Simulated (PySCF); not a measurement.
Bonds (- single, = double, # triple, : aromatic): C1=C2, C2-C3, C3-N4, N4-C5, N4-C6, C6=O7. C1 carries H8, H9; C2 carries H10; C3 carries H11, H12; C5 carries H13, H14, H15; C6 carries H16. H8 is cis to C3; H9 is trans to C3.

Geometry: GFN2-xTB; GIAO absolute shieldings from PySCF 2.14, gas phase, non-relativistic, averaged over equivalent atoms.

At CAM-B3LYP/pcSseg-0 (81 basis functions, 21 s wall time on 1 thread of an Intel Xeon Platinum 8259CL, shared host):
```csv
atoms,σ (ppm)
C6,21.5
C2,44.2
C1,60.7
C3,143.4
C5,157.5
N4,150.6
O7,-120.6
H16,24.91
H10,27.40
H8,27.45
H9,27.65
H11/H12,29.04
H13/H14/H15,30.31
```

Question: What do these become at OPBE/cc-pVDZ?

Answer: 
| atoms | σ at OPBE/cc-pVDZ | change |
| --- | --- | --- |
| C6 | 54.0 | +32.5 |
| C2 | 65.5 | +21.3 |
| C1 | 84.0 | +23.3 |
| C3 | 149.4 | +6.0 |
| C5 | 164.9 | +7.4 |
| N4 | 150.9 | +0.3 |
| O7 | -27.8 | +92.8 |
| H16 | 23.76 | -1.15 |
| H10 | 25.84 | -1.56 |
| H8 | 26.21 | -1.24 |
| H9 | 26.28 | -1.37 |
| H11/H12 | 27.50 | -1.54 |
| H13/H14/H15 | 28.98 | -1.33 |

The largest change is at O7 (amide-type carbonyl oxygen). Cost: 143 basis functions, 41 s wall time on 1 thread of an Intel Xeon Platinum 8259CL, shared host. The order of the carbon signals is the same at both levels.
